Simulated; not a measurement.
`BC[SiH2]N=C=C` at its PBE0-D4/def2-TZVP geometry, where that method's forces vanish. Total charge 0; spin multiplicity 1.

```json
{"atom": "B1", "x (Å)": "-0.457", "y (Å)": "1.662", "z (Å)": "-1.643"}
{"atom": "C2", "x (Å)": "0.211", "y (Å)": "0.300", "z (Å)": "-1.899"}
{"atom": "Si3", "x (Å)": "1.107", "y (Å)": "-0.188", "z (Å)": "-0.326"}
{"atom": "N4", "x (Å)": "0.038", "y (Å)": "0.090", "z (Å)": "1.020"}
{"atom": "C5", "x (Å)": "-0.440", "y (Å)": "-0.610", "z (Å)": "1.879"}
{"atom": "C6", "x (Å)": "-0.986", "y (Å)": "-1.324", "z (Å)": "2.832"}
{"atom": "H7", "x (Å)": "-1.617", "y (Å)": "1.739", "z (Å)": "-1.364"}
{"atom": "H8", "x (Å)": "0.195", "y (Å)": "2.667", "z (Å)": "-1.678"}
{"atom": "H9", "x (Å)": "-0.473", "y (Å)": "-0.517", "z (Å)": "-2.144"}
{"atom": "H10", "x (Å)": "1.026", "y (Å)": "0.343", "z (Å)": "-2.632"}
{"atom": "H11", "x (Å)": "2.284", "y (Å)": "0.684", "z (Å)": "-0.103"}
{"atom": "H12", "x (Å)": "1.538", "y (Å)": "-1.611", "z (Å)": "-0.394"}
{"atom": "H13", "x (Å)": "-0.480", "y (Å)": "-1.440", "z (Å)": "3.779"}
{"atom": "H14", "x (Å)": "-1.946", "y (Å)": "-1.795", "z (Å)": "2.674"}
```

**Question.** For each bond, give half the difference of the two atoms' forces along it (eV/Å; positive pushes the atoms apart) under PBE-D4, r2SCAN-D4, B3LYP-D4, ωB97M-V in def2-TZVPP. (Best estimate.)

**Answer.** The program gave:
| bond | length (Å) | PBE-D4 | r2SCAN-D4 | B3LYP-D4 | ωB97M-V |
| --- | --- | --- | --- | --- | --- |
| B1–C2 | 1.539 | -0.09 | 0.02 | 0.10 | 0.14 |
| B1–H7 | 1.196 | 0.07 | -0.03 | -0.12 | -0.13 |
| B1–H8 | 1.198 | 0.06 | -0.03 | -0.10 | -0.12 |
| C2–Si3 | 1.875 | 0.07 | 0.03 | 0.10 | 0.01 |
| C2–H9 | 1.093 | 0.11 | -0.01 | -0.04 | -0.06 |
| C2–H10 | 1.097 | 0.13 | -0.01 | -0.05 | -0.06 |
| Si3–N4 | 1.742 | -0.17 | -0.10 | 0.06 | 0.13 |
| Si3–H11 | 1.482 | 0.04 | -0.03 | -0.12 | -0.15 |
| Si3–H12 | 1.489 | 0.07 | -0.01 | -0.12 | -0.16 |
| N4–C5 | 1.207 | 0.66 | 0.28 | 0.03 | 0.00 |
| C5–C6 | 1.309 | -0.11 | -0.06 | 0.04 | 0.11 |
| C6–H13 | 1.081 | 0.05 | -0.04 | -0.06 | -0.10 |
| C6–H14 | 1.081 | 0.05 | -0.04 | -0.06 | -0.10 |

B3LYP here is the variant with VWN-RPA as its local correlation; programs differ in this.

Wall-clock times of runs on this molecule (14 atoms): PBE-D4/def2-TZVPP single point, 3.8 s; PBE0-D4/def2-TZVPP single point, 4.4 s; r2SCAN-D4/def2-TZVPP single point, 6.5 s; B3LYP-D4/def2-TZVPP single point, 7.5 s; wB97M-V/def2-TZVPP single point, 17 s; PBE0-D4/def2-TZVP relaxation, 1.7 min. They ran on 4 threads of Arm Neoverse V1. The hosts were shared with other jobs. The program was a development build.
